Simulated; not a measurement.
Consider the formal exchange of groups at the Si–C bond: `O/C([SiH3])=C/[SiH3]` + `CC1(Cl)C=C1` → `[SiH3]C1(Cl)C=C1` + `C/C=C(\O)[SiH3]`.

Computed with an electronic-structure code on PBE0-D4/def2-TZVP structures; ΔE is electronic, products minus reactants. CCSD(T)/CBS adds triple-zeta CCSD(T) − MP2 to the extrapolated MP2 energy (def2 sets, frozen cores). Double bonds are as drawn, so ΔE can hold a change between cis and trans. DFT in def2-TZVPP. Each species was taken in one conformer, which may not be the lowest.

```tsv
level	ΔE (eV)
PBE0	0.14
HF/CBS(def2)	0.15
```

Task: What does CCSD(T)/CBS give? (Estimate.)

Result: Computed: +0.14 eV. The listed levels differ from it by 0.00, 0.01 eV.

Largest T1 diagnostic among the species: 0.013.

CCSD(T)/CBS has its own doubt, a few kJ/mol and more with outer-core shells, so smaller differences from it don't rank the levels.

Wall times of runs on species here: PBE0-D4/def2-TZVP vibrational analysis (2 runs), 2.1 to 2.4 min each. They ran on 4 threads of Intel Xeon 6975P-C or virtual AMD Turin. Shared hosts; development build.
